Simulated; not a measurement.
Problem. These are the eigenvalues of the occupied orbitals of an atom or ion with whole-number occupations (eV). Calculated with a radial shooting solver on a logarithmic mesh with Libxc functionals: scalar-relativistic Kohn-Sham, LDA (Slater exchange, Perdew-Zunger correlation), spin-polarised, spherical densities, finite nucleus; Fermi nuclear charge, rms radius of each element as measured or else 0.836 A^(1/3) + 0.57 fm.

orbital  eigenvalue
1s up     -125324.4
1s down   -125324.4
2s up     -23740.01
2s down   -23739.93
2p up     -19520.98
2p down   -19520.90
3s up     -6067.139
3s down   -6066.389
3p up     -4904.520
3p down   -4903.742
3d up     -3940.090
3d down   -3939.451
4s up     -1584.729
4s down   -1584.143
4p up     -1205.148
4p down   -1204.599
4d up     -839.0168
4d down   -838.4156
4f up     -457.0392
4f down   -456.2220
5s up     -369.2963
5s down   -366.8037
5p up     -249.8255
5p down   -246.7149
5d up     -128.5851
5d down   -124.8560
6s up      -68.4702
6s down    -64.2365
6p up      -39.9677
6p down    -36.3596
5f up      -20.0185
6d up      -15.3723

Which element is it, and in what charge state? The configuration may be excited. Open shells, if any, are filled with parallel spins first.

Solution. Z = 95, americium, charge +2: Am2+ in [Hg] 5f7 6p5 6d1. The list shows which subshells hold electrons but not how many an open one holds; the 1s level, -4605.6 hartree, gives Z - s = 96.0 by -(Z - s)^2/2, which with screening and relativity narrows Z to a few neighbours, and the depths of the outer levels then fix element, charge and occupations together.

Cost: the calculation behind this took 0.45 s of wall time on one thread (processor not recorded).
